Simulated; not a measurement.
`C[OH+][AlH-]([CH3])[CH3]` → `[CH2]` (triplet) + `[CH3][AlH-]([CH3])[OH2+]` at 600 K and 1 bar (formal loss of a carbene).

Isolated molecules relaxed with PBE0-D4/def2-TZVP; ΔE leaves out vibrations. CCSD(T)/CBS adds triple-zeta CCSD(T) − MP2 to the extrapolated MP2 energy (def2 sets, frozen cores). This one scheme is used for every species. Triplets are unrestricted, without spin–orbit coupling. One conformer a species, not always the lowest.

| species | CCSD(T)/CBS energy (Eh) | H − E (kJ/mol) | S (J/(mol·K)) |
| --- | --- | --- | --- |
| `C[OH+][AlH-]([CH3])[CH3]` | -437.98795 | 432.3 | 535.1 |
| `[CH2]` (triplet) | -39.09499 | 66.5 | 220.8 |
| `[CH3][AlH-]([CH3])[OH2+]` | -398.74467 | 345.1 | 485.4 |

H − E and S are ideal-gas, rigid-rotor, harmonic terms from PBE0-D4/def2-TZVP, for one conformer and one mirror image of each species, with the whole ground term of open shells counted as degenerate. 1 Eh = 2625.50 kJ/mol, R = 8.31446 J/(mol·K).

Q: By hand: ΔE, ΔH, ΔS and ΔG.

A: ΔE = (-39.09499) + (-398.74467) − (-437.98795) = 0.14829 Eh = 389.3 kJ/mol. Δ(H − E) = 66.5 + 345.1 − 432.3 = -20.7, so ΔH = 368.6 kJ/mol. ΔS = 220.8 + 485.4 − 535.1 = 171.1 J/(mol·K). ΔG = 368.6 − 600 × (171.1)/1000 = 265.9 kJ/mol.

Q: By hand: the equilibrium constant, and the temperature at which ΔG would vanish if ΔH and ΔS stayed fixed.

A: log₁₀ K = −ΔG/(RT ln 10) = -23.1. ΔG = 0 at ΔH/ΔS = 2154 K.

The number of gas molecules changes by +1, which sets the sign of ΔS. A doubt of 5 kJ/mol in ΔE shifts log₁₀ K by 0.4 here. Other conformers and mirror images would add mixing entropy, several J/(mol·K) or more a flexible species. Modes under 60 cm⁻¹, often nearly free rotors, make the harmonic entropy too high. A triplet takes part, so the spin changes. These are equilibria of isolated gas molecules and say nothing of rates. Largest T1 diagnostic: 0.011 (customary marks: 0.02 for closed shells, 0.045 for open ones).

Wall times of runs on species here (3 to 16 atoms): PBE0-D4/def2-TZVP relaxation (3 runs), 2.4 to 43 s each on 2 to 4 threads, plus one NVIDIA H100 GPU for one of the runs; PBE0-D4/def2-TZVP vibrational analysis (3 runs), 1.9 s to 4.8 min each on 2 to 4 threads, plus one NVIDIA H100 GPU for one of the runs. They ran on AMD EPYC 7R13 or Arm Neoverse V1. The hosts and some GPUs were shared with other jobs. The program was a development build.
